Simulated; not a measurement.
Reactions of C2H4FGaSi (`FC1=C[SiH]1[GaH2]`).

Gas-phase electronic energies from the program, PBE0-D4/def2-TZVP geometries. CBS: MP2 limit from def2 TZ/QZ plus the TZ coupled-cluster correction, frozen cores. This one scheme is used for every species, atoms too. For atomizations the MP2-based limit and the directly extrapolated one differ by several kJ/mol either way, and by 10 to 25 for some Ge, Se and Sn compounds, so smaller differences from it don't rank the levels. Functionals use def2-TZVPP. No spin–orbit coupling; open shells (•) take unrestricted orbitals. Spin–orbit coupling would lower the free atoms: a little for C, F, Si; clearly for Ga. Bonds to Ga are less sure, by a few kJ/mol each and by 10 to 20 or more in all where they break to atoms, as the def2 sets lack core-valence functions. Scalar relativity is left out up to krypton. Each species was taken in one conformer, which may not be the lowest. Close contacts that the SMILES don't draw, and that count in the energies: Ga···O 2.20 Å in `O[Si](O)(O)[O][GaH2]`; Ga···F 2.18 Å in `FCB[O][GaH2]`.

```
                                                                      reaction  HF/CBS(def2) (kcal/mol)  CCSD/CBS(def2) (kcal/mol)  PBE-D4 (kcal/mol)  CCSD(T)/CBS(def2) (kcal/mol)
                         `FC1=C[SiH]1[GaH2]` + H₂O → `O[SiH]1C=C1F` + `[GaH3]`                    -28.8                      -21.2              -16.6                         -20.1
`FC1=C[SiH]1[GaH2]` + `O[Si](O)(O)O` → `O[Si](O)(O)[O][GaH2]` + `FC1=C[SiH2]1`                    -20.3                      -18.7              -14.3                         -18.8
  `FC1=C[SiH]1[GaH2]` + `[NH2][AlH][OH]` → `[NH2][AlH][GaH2]` + `O[SiH]1C=C1F`                      2.6                        5.6                6.4                           6.1
      `FC1=C[SiH]1[GaH2]` + `CN[SiH3]` → `C[N]([SiH3])[GaH2]` + `FC1=C[SiH2]1`                    -10.6                      -11.4               -7.5                         -11.8
       `FC1=C[SiH]1[GaH2]` + `C=C(C)O` → `C/C(O)=[CH]/[GaH2]` + `FC1=C[SiH2]1`                     -0.3                       -0.3                1.6                          -0.6
             `FC1=C[SiH]1[GaH2]` + `OCCBF` → `O[SiH]1C=C1F` + `FBC[CH2][GaH2]`                    -36.2                      -37.8              -32.1                         -37.6
                `FC1=C[SiH]1[GaH2]` + `OBCF` → `FCB[O][GaH2]` + `FC1=C[SiH2]1`                    -25.9                      -23.5              -18.6                         -23.7
       `FC1=C[SiH]1[GaH2]` + `C[SiH](O)O` → `C[SiH](O)[GaH2]` + `O[SiH]1C=C1F`                      4.6                        5.8                6.4                           6.3
                          `FC1=C[SiH]1[GaH2]` + H₂ → `FC1=C[SiH2]1` + `[GaH3]`                     -8.2                       -0.5                3.8                           1.1
                            `FC1=C[SiH]1[GaH2]` → 2 C• + F• + Ga• + 4 H• + Si•                    500.5                      697.6              733.6                         712.1
```

Largest T1 diagnostic: 0.015, for `FC1=C[SiH]1[GaH2]`.

Wall times of runs on species here (2 to 12 atoms): PBE-D4/def2-TZVPP single point (20 runs), 0.1 to 8.5 s each on 2 to 4 threads, plus one NVIDIA H100 GPU for one of the runs; PBE0-D4/def2-TZVPP single point (20 runs), 0.05 to 14 s each on 2 to 4 threads, plus one NVIDIA H100 GPU for one of the runs; PBE0-D4/def2-TZVP relaxation (20 runs), 0.15 s to 1.9 min each on 2 to 4 threads, plus one NVIDIA H100 GPU for one of the runs; CCSD(T)/def2-TZVPP single point (20 runs), 0.1 s to 12 min each on 2 to 4 threads, plus one NVIDIA H100 GPU for 2 of the runs; PBE0-D4/def2-TZVP vibrational analysis (18 runs), 0.15 s to 4.6 min each on 2 to 4 threads, plus one NVIDIA H100 GPU for one of the runs. They ran on various AMD EPYC, Arm Neoverse and Intel Xeon processors (where recorded). Some hosts and some GPUs were shared, so the times are rough. The program was a development build.
